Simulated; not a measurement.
Species: C$_{3}$H$_{11}$Si$_{3}$, charge -1, multiplicity 1. It need not be the lowest isomer of its formula. Whether it binds its extra electron was not tested at this geometry. 
Geometry from a B3LYP-D3(BJ)/def2-TZVP optimisation:
```xyz
17

C     -0.7074     1.4070    -0.7527
Si     1.0556     1.4316    -0.4986
C      1.7675    -0.3295    -0.2864
Si     0.7102    -1.3793     0.8374
C     -1.0353    -1.4859     0.1860
Si    -1.8315     0.2403    -0.0121
H     -1.1502     2.3011    -1.1908
H      1.8178     2.0850    -1.6265
H      1.6553     2.1520     0.6988
H      1.7970    -0.8093    -1.2702
H      2.7938    -0.2770     0.0904
H      1.3042    -2.7511     1.0028
H      0.7063    -0.8065     2.2162
H     -1.6516    -2.1113     0.8396
H     -1.0013    -1.9639    -0.7986
H     -2.3917     0.4822     1.3809
H     -3.1080     0.0525    -0.7964
```
Charge -1, spin multiplicity 1.

Computed values are from the program. No spin-orbit coupling. No relativistic terms.

| Quantity | Value |
|---|---|
| zero-point energy | 311.8 kJ/mol at B3LYP-D3(BJ)/def2-TZVP, harmonic |
| highest harmonic wavenumber | 3091 cm⁻¹ at B3LYP-D3(BJ)/def2-TZVP |
| entropy, 298 K, 1 atm | 90.7 cal/(mol K), RRHO at B3LYP-D3(BJ)/def2-TZVP |
| T1 diagnostic | 0.012 at CCSD/cc-pV(T+d)Z |
